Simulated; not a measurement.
Reaction (homolysis of the C–Ge bond): `[CH3][GeH]([CH3])[Cl]` → `[CH3]`• + `[CH3][GeH][Cl]`•

Calculated with an electronic-structure code (gas phase, PBE0-D4/def2-TZVP geometries, no zero-point term in ΔE). CCSD(T)/CBS adds triple-zeta CCSD(T) − MP2 to the extrapolated MP2 energy (def2 sets, frozen cores). This one scheme is used for every species. Open shells (•) are unrestricted, without spin–orbit coupling. For Ge outer-core shells are correlated without core-valence functions, which leaves a few kJ/mol of doubt a bond. Scalar relativity is left out up to krypton.

```json
{"species": "`[CH3][GeH]([CH3])[Cl]`", "CCSD/def2-SVP energy (Eh)": "-2614.97504"}
{"species": "`[CH3]`•", "CCSD/def2-SVP energy (Eh)": "-39.68139"}
{"species": "`[CH3][GeH][Cl]`•", "CCSD/def2-SVP energy (Eh)": "-2575.16488"}
```

Q: Work out ΔE.

A: ΔE = (-39.68139) + (-2575.16488) − (-2614.97504) = 0.12877 Eh = +3.50 eV. CCSD(T)/CBS gives +3.78 eV.

Largest T1 diagnostic among the species: 0.012.

At CCSD(T), def2-SVP lies −0.22 eV from the extrapolated value and def2-TZVPP −0.07 eV: correlation converges slowly with the basis, and small sets miss more of it in the bonded molecule than in its fragments. From PBE to PBE0 (25 % exact exchange), in def2-TZVPP and without D4, ΔE moves by +0.03 eV. Leaving LDA and LC-ωPBE aside and taking each functional with its dispersion term where it has one, the values, not all of them listed here, spread over 0.38 eV, from BLYP-D4 to ωB97X-V. LDA lies +0.68 eV from PBE without D4, its usual overbinding.

Wall-clock times of runs on species here (4 to 11 atoms): BLYP-D4/def2-TZVPP single point (3 runs), 0.4 to 2 s each; CCSD(T)/def2-SVP single point (3 runs), 0.4 to 6.5 s each; PBE0-D4/def2-TZVP relaxation (3 runs), 1.4 to 16 s each; CCSD(T)/def2-TZVPP single point (3 runs), 1.1 s to 2.7 min each. They ran on 2 to 4 threads of Arm Neoverse V2 (where recorded). Some hosts were shared, so the times are rough. The program was a development build.
